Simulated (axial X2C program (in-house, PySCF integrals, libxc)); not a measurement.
## What spin–orbit coupling does to CnF

Computed with an axial X2C code built on PySCF integrals. Spin-free means the one-electron spin-free X2C Hamiltonian; two-component (2c) means X2C with spin–orbit coupling and atomic mean-field two-electron Coulomb and Gaunt terms, so the difference of the two also holds small scalar two-electron terms. Basis: Cn dyall-cv3z [14s16p12d8f4g], F dyall-av3z [7s6p3d2f] (cores contracted in-house); Gaussian nuclei, density fitting, unrestricted open shells. Masses: Cn 285 u (mass number), F 18.998 u.

Spin-free state: M_S = 1/2, Λ = 0 (beyond evenly filled blocks: σα); fragments Cn + F.

```json
{"level": "PBE0", "Re (Å)": "2.138", "ωe (cm⁻¹)": "357.9", "De (eV)": "0.626", "μ (D)": "-2.38"}
{"level": "TPSSh", "Re (Å)": "2.152", "ωe (cm⁻¹)": "358.6", "De (eV)": "0.745", "μ (D)": "-2.36"}
```

Dipoles are positive if F is the positive end.

Two-component determinant lowest at the distance of the search:

Ω = 1/2 (⟨Sz⟩ = 0.42, ⟨Lz⟩ = 0.08 at PBE0); fragments Cn + F.

| level | Re (Å) | ωe (cm⁻¹) | De (eV) | μ (D) |
| --- | --- | --- | --- | --- |
| PBE0 | 2.071 | 428.1 | 0.936 | -2.34 |
| TPSSh | 2.092 | 414.5 | 1.050 | -2.31 |

(1) From the two tables, how do the constants change at the PBE0 level (2c against spin-free)?

The state is one determinant whose occupation by symmetry is held fixed; it was picked as the lowest of a PBE0 search that is not exhaustive. De is counted from the lowest determinant-based energies of the atoms at the same level, without counterpoise correction. Density functionals use the spin component along the axis (collinear). In 2c an atomic determinant is not the ground J level, so De misses part of the atomic spin–orbit lowering. This holds for PBE0, TPSSh. The functionals have no current-density term, which raises determinants with orbital currents, atoms included.

Results:

(1) At the PBE0 level Re decreases by 0.067 Å and ωe rises by 70.2 cm⁻¹; De is not compared, since the atomic limits differ or miss part of their spin–orbit lowering.

Timing: 4 timed runs behind this (inputs of 2 atoms) needed 13 to 25 s of wall time each, on one thread of Intel Xeon at 2.3 GHz. The hosts were shared with other jobs.
